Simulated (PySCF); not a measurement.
## Diatomics of Se with the halogens

r²SCAN with double-zeta basis sets in PySCF, for the lowest determinant that a PBE0 search found; no spin–orbit coupling. De refers to high-spin ground-configuration atoms. A positive dipole means M(−)Se(+).

```tsv
M	basis	state (unpaired electrons)	Re (Å)	ωe (cm⁻¹)	De (eV)	μ (D)
F	def2-SVP	doublet (π ↑)	1.761	689	3.38	1.51
Cl	x2c-SVPall	doublet (π ↑)	2.155	431	2.74	0.78
Br	x2c-SVPall	doublet (π ↑)	2.283	321	2.55	0.23
I	cc-pVDZ-PP	doublet (π ↑)	2.477	268	2.26	-0.52
At	def2-SVP	doublet (π ↑)	2.573	237	2.12	-1.23
```

The shortest bond is that of SeF (1.761 Å), the longest that of AtSe (2.573 Å).

The rows differ in basis set, which adds steps of its own.

Down a group the atoms grow and get heavier, so bonds lengthen and wavenumbers fall; this series shows no clear exception.

Spin–orbit coupling is left out, which matters for elements this heavy, above all for dissociation energies. States were picked by a PBE0 search and need not be the measured ground states.
